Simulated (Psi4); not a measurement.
H3Si, charge +1, singlet, geometry from GFN2-xTB (a state made from the parent by changing its charge).

Here is a job for Psi4.
```
memory 2 GB

molecule mol {
1 1
  Si    0.000000   -0.000000   -0.000000
  H    -0.002251    1.464875   -0.010359
  H     1.269051   -0.730793   -0.037721
  H    -1.266800   -0.734083    0.048080
}

set basis def2-sv(p)
set reference rhf

energy('mp2')
print_variables()
```

Q: What is the computed total energy (Psi4 1.11 with MP2/def2-SV(P))?

A: -290.3177 Eh

Q: Estimate the nuclear repulsion energy that MP2/def2-SV(P) returns for this input.

A: 15.7975 Eh

Q: What is the computed number of basis functions (MP2/def2-SV(P))?

A: 24

Q: What MP2 correlation energy does MP2/def2-SV(P) give?

A: -0.0706 Eh
